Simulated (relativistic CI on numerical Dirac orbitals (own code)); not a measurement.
Inner-shell lines of Pt⁴⁵⁺

These numbers are calculated, not measured: Dirac-Coulomb-Breit CI, separate exchange-only KLI orbitals for each configuration, model QED, valence Slater integrals scaled by 0.9 (own radial code, finite nucleus).

Configurations in the expansion (outside the closed core 2s2 2p6 3s2 3p6 3d10): 1s²4s²4p³, 1s4s²4p⁴, 1s4s²4p³5p, 1s²4s4p⁴, 1s4s4p⁵, 1s4s4p⁴5p. Levels of other configurations are missing.

The table holds the strongest lines. The upper levels have an inner-shell vacancy. Auger decay, open to those above the ionisation limit, is not computed, and radiative decays to configurations outside the model are missing too. Absolute energies can be off by a few tenths of a per cent, and at this charge the scaling can make term splittings too narrow, so close lines can change order. LS names give the leading component, which can be well under half, for lower levels too. Brackets number the levels in order of energy.

| λ (Å) | Upper | Lower | A (s⁻¹) | gA (s⁻¹) |
| --- | --- | --- | --- | --- |
| 0.158595 | 1s4s²4p⁴ ⁴P5/2 [14] | 1s²4s²4p³ ²D°5/2 [3] | 5.22e+14 | 3.13e+15 |
| 0.158586 | 1s4s²4p⁴ ²P3/2 [15] | 1s²4s²4p³ ²D°5/2 [3] | 1.02e+15 | 4.06e+15 |
| 0.158583 | 1s4s²4p⁴ ⁴P5/2 [14] | 1s²4s²4p³ ⁴S°3/2 [2] | 6.28e+14 | 3.77e+15 |
| 0.158339 | 1s4s²4p⁴ ⁴P5/2 [14] | 1s²4s²4p³ ²P°3/2 [1] | 4.56e+14 | 2.74e+15 |
| 0.158339 | 1s4s4p⁵ ²P°3/2 [22] | 1s²4s4p⁴ ²S1/2 [6] | 8.72e+14 | 3.49e+15 |
| 0.15833 | 1s4s²4p⁴ ²P3/2 [15] | 1s²4s²4p³ ²P°3/2 [1] | 2.48e+15 | 9.92e+15 |
| 0.158324 | 1s4s²4p⁴ ²D3/2 [20] | 1s²4s²4p³ ²P°1/2 [4] | 7.54e+14 | 3.02e+15 |
| 0.15832 | 1s4s²4p⁴ ²D5/2 [19] | 1s²4s²4p³ ²D°5/2 [3] | 1.23e+15 | 7.37e+15 |
| 0.158319 | 1s4s4p⁵ ⁴P°5/2 [21] | 1s²4s4p⁴ ⁴P5/2 [5] | 1.29e+15 | 7.75e+15 |
| 0.158315 | 1s4s²4p⁴ ⁴P3/2 [17] | 1s²4s²4p³ ⁴S°3/2 [2] | 7.74e+14 | 3.10e+15 |
| 0.158311 | 1s4s²4p⁴ ²P1/2 [18] | 1s²4s²4p³ ⁴S°3/2 [2] | 2.04e+15 | 4.08e+15 |
| 0.15831 | 1s4s²4p⁴ ²D3/2 [20] | 1s²4s²4p³ ²D°5/2 [3] | 1.36e+15 | 5.43e+15 |
| 0.158303 | 1s4s4p⁵ ²P°3/2 [22] | 1s²4s4p⁴ ⁴P5/2 [5] | 1.77e+15 | 7.07e+15 |
| 0.156522 | 1s4s²4p³5p ²F7/2 [43] | 1s²4s²4p³ ²D°5/2 [3] | 3.46e+14 | 2.77e+15 |
| 0.156409 | 1s4s²4p³5p ²D5/2 [36] | 1s²4s²4p³ ²P°3/2 [1] | 6.97e+14 | 4.18e+15 |
| 0.156406 | 1s4s4p⁴5p ⁴P°5/2 [88] | 1s²4s4p⁴ ⁴P5/2 [5] | 7.37e+14 | 4.42e+15 |
| 0.1564 | 1s4s4p⁴5p ⁴D°7/2 [89] | 1s²4s4p⁴ ⁴P5/2 [5] | 5.17e+14 | 4.14e+15 |
| 0.156396 | 1s4s²4p³5p ⁴P5/2 [55] | 1s²4s²4p³ ⁴S°3/2 [2] | 5.85e+14 | 3.51e+15 |
| 0.156393 | 1s4s²4p³5p ²D5/2 [60] | 1s²4s²4p³ ²D°5/2 [3] | 6.52e+14 | 3.91e+15 |
| 0.156391 | 1s4s²4p³5p ²F7/2 [62] | 1s²4s²4p³ ²D°5/2 [3] | 5.65e+14 | 4.52e+15 |

The calculation behind this took 0.37 s of wall time on one thread (processor not recorded).
